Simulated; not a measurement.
Program: an electronic-structure code. Geometries: PBE0-D4/def2-TZVP. ΔE: electronic, gas phase. CBS: MP2 limit from def2 TZ/QZ plus the TZ coupled-cluster correction, frozen cores. DFT in def2-TZVPP. For Ga outer-core shells are correlated without core-valence functions, which leaves a few kJ/mol of doubt a bond. Scalar relativity is left out up to krypton. Each species was taken in one conformer, which may not be the lowest.

`COC(C)(C)OC` + `O=C=[N][GaH][Cl]` → `[CH3][Ga]([Cl])[N]=C=O` + `COC(C)OC`  (formal exchange of groups at a C–C bond)

| level | ΔE (kJ/mol) |
| --- | --- |
| CAM-B3LYP-D4 | -26.0 |
| MP2/def2-TZVPP | -27.3 |

**Question.** What does CCSD(T)/CBS give? (An estimate is asked.)

**Answer.** The calculation gave: -27.4 kJ/mol. The listed levels differ from it by 1.4, 0.1 kJ/mol.

Largest T1 diagnostic among the species: 0.015.

In def2-TZVPP, CCSD(T) changes the Hartree–Fock value by +6.5 kJ/mol (the triples alone add +1.4 kJ/mol) and MP2 changes it by +4.8 kJ/mol. The D4 term adds +8.2 kJ/mol with B3LYP and +4.4 kJ/mol with PBE0; it sums over pairs of atoms, weighted by their polarisabilities, and B3LYP, whose exchange is more repulsive, gets the larger term. At CCSD(T), def2-SVP lies +16.3 kJ/mol from the extrapolated value and def2-TZVPP +1.8 kJ/mol.

B3LYP here is the variant with VWN-RPA as its local correlation; programs differ in this.

CCSD(T)/CBS has its own doubt, a few kJ/mol and more with outer-core shells, so smaller differences from it don't rank the levels.

Wall times of runs on species here (6 to 19 atoms): PBE0-D4/def2-TZVPP single point (4 runs), 3.7 to 5.5 s each on 2 to 4 threads, plus one NVIDIA H100 GPU for 2 of the runs; PBE0-D4/def2-TZVP vibrational analysis (3 runs), 1.8 to 5.2 min each on 2 to 4 threads, plus one NVIDIA H100 GPU for one of the runs. They ran on AMD EPYC 7R13 or Arm Neoverse V1 (where recorded). Some hosts and some GPUs were shared with other jobs. The program was a development build.
